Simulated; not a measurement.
The hassium ion Hs3+, 105 electrons, occupied as [Rn] 5f14 6d4 7d1 (not the ground configuration). Calculated with a radial shooting solver on a logarithmic mesh with Libxc functionals: non-relativistic Kohn-Sham, r2SCAN, spin-polarised, spherical densities, point nucleus; open shells are filled with parallel spins first; meta-GGA in the generalised Kohn-Sham scheme; relativity is left out, which matters for an element this heavy.

X-ray form factor f0, the Fourier transform of the density (f0(0) = 105):

| sin(theta)/lambda (1/angstrom) | f0 (electrons) |
|---|---|
| 0.05 | 103.768 |
| 0.1 | 100.672 |
| 0.15 | 96.618 |
| 0.2 | 92.021 |
| 0.25 | 87.120 |
| 0.3 | 82.200 |
| 0.4 | 73.129 |
| 0.5 | 65.469 |
| 0.6 | 59.027 |
| 0.8 | 48.788 |
| 1 | 41.302 |
| 1.25 | 34.775 |
| 1.5 | 29.926 |
| 2 | 21.981 |

The run behind this took 0.55 s (wall time) on one thread (processor not recorded).
